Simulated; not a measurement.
The same group exchange along the group B, Al, Ga, In.

Isolated molecules relaxed with PBE0-D4/def2-TZVP; ΔE leaves out vibrations. CCSD(T)/CBS adds triple-zeta CCSD(T) − MP2 to the extrapolated MP2 energy (def2 sets, frozen cores). This one scheme is used for every species. DFT in def2-TZVPP. Elements past krypton have def2 core potentials. For Ga, In outer-core shells are correlated without core-valence functions, which leaves a few kJ/mol of doubt a bond. Scalar relativity is left out up to krypton. Each species was taken in one conformer, which may not be the lowest.

```csv
reaction,ωB97M-V (kJ/mol)
`BC[SiH3]` + `COCO` → `BC` + `OCOC[SiH3]`,34
`[AlH2][CH2][SiH3]` + `COCO` → `[CH3][AlH2]` + `OCOC[SiH3]`,31
`[SiH3][CH2][GaH2]` + `COCO` → `[CH3][GaH2]` + `OCOC[SiH3]`,29
`[SiH3][CH2][InH2]` + `COCO` → `[CH3][InH2]` + `OCOC[SiH3]`,29
```

Problem. Give the CCSD(T)/CBS values in the same order. (An estimate is asked.)

Solution. The calculation gave: 36, 33, 33, 35 kJ/mol.

Largest T1 diagnostic: 0.013, for `[SiH3][CH2][InH2]`.

Wall-clock times of runs on species here: PBE0-D4/def2-TZVP vibrational analysis (8 runs), 36 s to 3.3 min each. They ran on 2 threads of Arm Neoverse V1 or Intel Xeon 6975P-C (where recorded). Some shared hosts; development build.
